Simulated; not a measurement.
Species: Ar. Configuration: [Ar].

All-electron calculation, Dirac Kohn-Sham, PBE, spin-unpolarised, spherical densities, point nucleus; speed of light set to 116.481 atomic units (0.85 times the physical value, a model run). Program: a radial shooting solver on a logarithmic mesh with Libxc functionals.

Energy parts (Ry):
part                       energy
total                 -1059.93006
kinetic                1069.30504
electron-nucleus      -2532.86944
Hartree                 465.39074
exchange-correlation    -61.75640

Orbitals (lengths in bohr, moments of r in powers of bohr):
| orbital | occ. | eigenvalue (Ry) | <r> | <r^2> | <r^4> |
|---|---|---|---|---|---|
| 1s1/2 | 2 | -229.6979 | 0.08554 | 0.009851 | 0.0002508 |
| 2s1/2 | 2 | -21.88869 | 0.4130 | 0.2026 | 0.07370 |
| 2p1/2 | 2 | -17.04719 | 0.3741 | 0.1742 | 0.06443 |
| 2p3/2 | 4 | -16.81910 | 0.3775 | 0.1771 | 0.06643 |
| 3s1/2 | 2 | -1.79135 | 1.404 | 2.295 | 9.013 |
| 3p1/2 | 2 | -0.76626 | 1.654 | 3.305 | 21.66 |
| 3p3/2 | 4 | -0.74834 | 1.669 | 3.366 | 22.50 |

The highest occupied level is 3p3/2 at -10.182 eV. The density falls to 0.001 e/bohr^3 at r = 3.75 bohr.

The calculation behind this needed 0.06 s (wall time) on one thread (processor not recorded).
